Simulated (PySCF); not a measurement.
PySCF 2.14 output of an unrestricted PBE calculation on a single atom or ion in cc-pVDZ-X2C (9s8p6d4f1g, 100 functions), with the spin-free X2C one-electron Hamiltonian (Gaussian nucleus):

```
SCF conv_tol = 1e-09
number electrons alpha = 51  beta = 49
    J. P. Perdew, K. Burke, and M. Ernzerhof.,  Phys. Rev. Lett. 77, 3865 (1996)
    J. P. Perdew, K. Burke, and M. Ernzerhof.,  Phys. Rev. Lett. 78, 1396 (1997)
    J. P. Perdew, K. Burke, and M. Ernzerhof.,  Phys. Rev. Lett. 77, 3865 (1996)
    J. P. Perdew, K. Burke, and M. Ernzerhof.,  Phys. Rev. Lett. 78, 1396 (1997)
cycle= 1 E= -36581.4179913033  delta_E= -0.0226  |g|= 0.222  |ddm|= 0.372
cycle= 2 E= -36581.4076263461  delta_E= 0.0104  |g|= 0.367  |ddm|= 0.265
cycle= 3 E= -36581.4237950395  delta_E= -0.0162  |g|= 0.0061  |ddm|= 0.169
cycle= 4 E= -36581.4238001359  delta_E= -5.1e-06  |g|= 0.00066  |ddm|= 0.00732
cycle= 5 E= -36581.4238002225  delta_E= -8.66e-08  |g|= 4.4e-05  |ddm|= 0.0012
cycle= 6 E= -36581.4238002258  delta_E= -3.33e-09  |g|= 2.99e-06  |ddm|= 0.000535
cycle= 7 E= -36581.4238002259  delta_E= -6.55e-11  |g|= 6.48e-07  |ddm|= 2.86e-05
converged SCF energy = -36581.4238002259  <S^2> = 2.0001554  2S+1 = 3.0001036
```

The run itself started from symmetry-adapted Hartree-Fock orbitals and held the occupation by maximum overlap, on a logarithmic radial grid, so the iterations belong to that start.

Which element, charge and spin multiplicity is this?

No²⁺ (nobelium, charge +2), multiplicity 3; the state was [Rn] 5f13 7s1, high-spin 3F determinant (an excited configuration).

Spin-orbit coupling, absent here, splits the open shell strongly.
